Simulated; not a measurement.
Effect of the nuclear size on the rutherfordium ion Rf2+, [Rn] 5f14 7s2. Calculated with a radial shooting solver on a logarithmic mesh with Libxc functionals: Dirac Kohn-Sham, LDA (Slater exchange, Perdew-Wang correlation), spin-unpolarised, spherical densities, finite nucleus; Fermi nuclear charge, rms radius 5.95 fm. The rms radius is varied about that value; shifts are against it.

| rms radius (fm) | total energy shift (eV) | density at nucleus (e/bohr^3) | 1s1/2 shift (meV) | 2s1/2 shift (meV) | 5p1/2 shift (meV) | 6s1/2 shift (meV) | 6p1/2 shift (meV) | 7s1/2 shift (meV) | 7p1/2 (empty) shift (meV) |
|---|---|---|---|---|---|---|---|---|---|
| 5.2686 | -258 | 1.878e+07 | -95500 | -18500 | -38.0 | -68.4 | -1.79 | -7.55 | 1.54 |
| 5.3996 | -209 | 1.843e+07 | -77500 | -15000 | -30.9 | -55.5 | -1.45 | -6.12 | 1.24 |
| 5.9532 | 0 | 1.711e+07 | 0.000 | 0.000 | 0.000 | 0.000 | 0.000 | 0.000 | 0.000 |
| 6.1973 | 93.8 | 1.659e+07 | 34700 | 6710 | 13.9 | 24.8 | 0.662 | 2.74 | -0.556 |
| 6.9236 | 378 | 1.524e+07 | 140000 | 27000 | 56.2 | 100.0 | 2.71 | 11.0 | -2.24 |

Slopes of the eigenvalues against <r^2> in GHz/fm^2, as finite differences over the two radii next to the reference (eigenvalue slopes, not the field-shift constants of lines): 1s1/2 2930000, 2s1/2 566000, 5p1/2 1170, 6s1/2 2100, 6p1/2 55.3, 7s1/2 232, 7p1/2 (empty) -47.1.

Time and hardware: 5 timed runs behind this took 0.16 to 0.17 s of wall time each (median 0.17 s), on one thread (processor not recorded).
